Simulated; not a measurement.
Reaction (redistribution): `[OH][InH][ZnH]` + `CB(C)N[SiH3]` → `[OH][InH][NH][SiH3]` + `C[B](C)[ZnH]`

Program: an electronic-structure code. Geometries: PBE0-D4/def2-TZVP. ΔE: electronic, gas phase. CCSD(T)/CBS is the MP2 limit (def2-TZVPP, def2-QZVPP) plus CCSD(T) − MP2 in def2-TZVPP, frozen cores. def2 core potentials past Kr. For In outer-core shells are correlated without core-valence functions, which leaves a few kJ/mol of doubt a bond. Scalar relativity is left out up to krypton. Each species was taken in one conformer, which may not be the lowest.

```csv
level,ΔE (kJ/mol)
SCS-MP2/def2-QZVPP,202.0
CCSD/CBS(def2),206.6
```

What does CCSD(T)/CBS give? (Best estimate.)

The program gave: +202.7 kJ/mol. The listed levels differ from it by -0.7, 3.9 kJ/mol.

Largest T1 diagnostic among the species: 0.017.

From PBE to PBE0 (25 % exact exchange), in def2-TZVPP and without D4, ΔE moves by +6.4 kJ/mol. In def2-TZVPP, CCSD(T) changes the Hartree–Fock value by −22.9 kJ/mol (the triples alone add −3.9 kJ/mol) and MP2 changes it by −23.6 kJ/mol. Leaving LDA and LC-ωPBE aside and taking each functional with its dispersion term where it has one, the values, not all of them listed here, spread over 16.2 kJ/mol, from ωB97X-V to BHLYP-D4. LDA lies +8.9 kJ/mol from PBE without D4.

CCSD(T)/CBS has its own doubt, a few kJ/mol and more with outer-core shells, so smaller differences from it don't rank the levels.

Wall-clock times of runs on species here (6 to 15 atoms): BHLYP-D4/def2-TZVPP single point (4 runs), 2.2 to 4.4 s each; LC-wPBE/def2-TZVPP single point (4 runs), 1.9 to 4.9 s each; MP2/def2-QZVPP single point (2 runs), 19 to 42 s each; CCSD(T)/def2-TZVPP single point (2 runs), 1.7 to 10 min each. They ran on 4 threads of Arm Neoverse V1 or Intel Xeon Platinum 8175M (where recorded). Some hosts were shared, and the program was a development build.
